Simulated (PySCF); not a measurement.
## Shieldings and the share of exact exchange

Molecule: `CC(C)[S][AlH2]`, C$_{3}$H$_{9}$AlS.

Structure with atom numbers: `[CH3:1][CH:2]([CH3:3])[S:4][AlH2:5]` (H(Xn): hydrogen on atom n).

GIAO shieldings (ppm, equivalent atoms averaged) in PySCF 2.14 on the PBE0-D3(BJ)/def2-SVP geometry, basis pcSseg-1, gas phase, non-relativistic:

| functional | exact exchange (%) | σ(C2) | σ(S4) | σ(Al5) |
| --- | --- | --- | --- | --- |
| BLYP | 0 | 125.9 | 347.9 | 283.8 |
| BP86 | 0 | 131.6 | 373.1 | 286.8 |
| PBE | 0 | 132.0 | 372.2 | 286.4 |
| B3LYP | 20 | 133.5 | 395.6 | 297.1 |
| PBE0 | 25 | 140.8 | 430.9 | 304.7 |
| mPW1PW91 | 25 | 140.2 | 431.3 | 305.8 |
| HF | 100 | 156.7 | 549.7 | 361.0 |

Problem. Fit each shielding as a line in the percentage of exact exchange.

Solution. σ(C2) = 130.7 + 0.27 x (rms 2.7 ppm); σ(S4) = 369.2 + 1.86 x (rms 12.5 ppm); σ(Al5) = 285.3 + 0.76 x (rms 1.7 ppm). The functionals also differ in their semilocal parts, which the line can't hold; Hartree–Fock has no correlation at all.

Problem. What does the line predict for BHandHLYP (50 %), and what does the run give?

Solution. σ(C2): 144.2 predicted, 142.9 computed; σ(S4): 462.2 predicted, 456.9 computed; σ(Al5): 323.3 predicted, 318.7 computed ppm.

Cost: 8 timed runs behind this (inputs of 14 atoms) needed 6.7 to 19 s of wall time each (median 13 s), on one thread of Arm Neoverse V1. Among them: HF/pcSseg-1 NMR shielding, 6.7 s; BHandHLYP/pcSseg-1 NMR shielding, 13 s; BP86/pcSseg-1 NMR shielding, 18 s; PBE/pcSseg-1 NMR shielding, 19 s. Each time covers all that its run computed. The hosts were shared with other jobs.
